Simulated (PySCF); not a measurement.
³³S chemical shifts

- GFN2-xTB structure
- PBE0/pcSseg-1 with gauge-including orbitals
- program: PySCF 2.14.0 with density-fitted response routines
- equivalent nuclei averaged, one conformer, no solvent model, no relativistic terms

Shieldings were converted by a linear fit to measured shifts: ³³S (scatter 33.3 ppm rms vs sulfate, solution or neat liquid). Occasional misses reach two or three times the rms, and more in compound classes unlike the fitted ones.

(1) Give the ³³S shifts of `CNc1c(F)csc1C`, `CS[C@@H]1CC[C@H]1C`.

(2) Match the shifts -189, -290, -351, -534, -584 ppm to `Cc1cccc([P@@H](C)=S)c1`, `N#C[C@]1(F)CCCCS1`, `CSCCC1CC1`, `CCC[C@@H]1CCS1`, `S=P1(C2CC2)C=CCC=C1`.

Answers

(1) 
```json
{"compound": "CNc1c(F)csc1C", "environment": "aromatic ring sulfur", "δ (ppm)": "-188"}
{"compound": "CS[C@@H]1CC[C@H]1C", "environment": "sulfide sulfur", "δ (ppm)": "-310"}
```

(2) -189: N#C[C@]1(F)CCCCS1 (sulfide sulfur); -290: CCC[C@@H]1CCS1 (sulfide sulfur); -351: CSCCC1CC1 (sulfide sulfur); -534: S=P1(C2CC2)C=CCC=C1 (sulfur bonded to P); -584: Cc1cccc([P@@H](C)=S)c1 (sulfur bonded to P).

Time and hardware: 7 timed runs behind this (PBE0/pcSseg-1 NMR shielding; inputs of 17 to 21 atoms) took 23 to 88 s of wall time each (median 32 s), on one thread of various AMD EPYC and Arm Neoverse processors (where recorded). Some hosts were shared with other jobs, which can slow a run.
